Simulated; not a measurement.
Calculated with an electronic-structure code (gas phase, PBE0-D4/def2-TZVP geometries, no zero-point term in ΔE). CBS: MP2 limit from def2 TZ/QZ plus the TZ coupled-cluster correction, frozen cores. DFT in def2-TZVPP. B3LYP here is the variant with VWN-RPA as its local correlation; programs differ in this. For As outer-core shells are correlated without core-valence functions, which leaves a few kJ/mol of doubt a bond. Scalar relativity is left out up to krypton. Each species was taken in one conformer, which may not be the lowest.

Reaction (redistribution): `C[SiH2]CF` + `[SiH3]CC[AsH2]` → `C[SiH2]C[AsH2]` + `FCC[SiH3]`

| level | ΔE (kJ/mol) | difference from CCSD(T)/CBS |
| --- | --- | --- |
| PBE-D4 | -32.2 | 4.0 |
| r2SCAN-D4 | -36.0 | 0.2 |
| PBE0-D4 | -35.7 | 0.5 |
| B3LYP-D4 | -33.5 | 2.7 |
| ωB97X-V | -36.1 | 0.1 |
| ωB97M-V | -36.5 | -0.3 |
| B2PLYP | -34.3 | 1.9 |
| PBE | -30.7 | 5.5 |
| r2SCAN | -35.8 | 0.4 |
| PBE0 | -34.5 | 1.7 |
| B3LYP | -31.1 | 5.1 |
| HF/def2-TZVPP | -38.3 | -2.1 |
| MP2/def2-TZVPP | -38.9 | -2.7 |
| SCS-MP2/def2-TZVPP | -37.4 | -1.2 |
| CCSD/def2-TZVPP | -37.5 | -1.3 |
| CCSD(T)/def2-TZVPP | -37.4 | -1.2 |
| HF/def2-QZVPP | -38.0 | -1.8 |
| MP2/def2-QZVPP | -38.1 | -1.9 |
| SCS-MP2/def2-QZVPP | -36.6 | -0.4 |
| HF/CBS(def2) | -38.0 | -1.8 |
| MP2/CBS(def2) | -37.7 | -1.5 |
| CCSD/CBS(def2) | -36.3 | -0.1 |
| CCSD(T)/CBS | -36.2 | 0 |

Largest T1 diagnostic among the species: 0.011.

From PBE to PBE0 (25 % exact exchange), in def2-TZVPP and without D4, ΔE moves by −3.8 kJ/mol.

CCSD(T)/CBS has its own doubt, a few kJ/mol and more with outer-core shells, so smaller differences from it don't rank the levels.

Wall times of runs on species here (11 to 13 atoms): PBE-D4/def2-TZVPP single point (4 runs), 2.6 to 3.9 s each; B3LYP-D4/def2-TZVPP single point (4 runs), 5.5 to 7 s each; wB97X-V/def2-TZVPP single point (4 runs), 9 to 12 s each; wB97M-V/def2-TZVPP single point (4 runs), 13 to 18 s each; PBE0-D4/def2-TZVP relaxation (4 runs), 26 to 48 s each; CCSD(T)/def2-TZVPP single point (4 runs), 4 to 9.1 min each. They ran on 2 to 4 threads of Arm Neoverse V1 or Arm Neoverse V2. The hosts were shared with other jobs. The program was a development build.
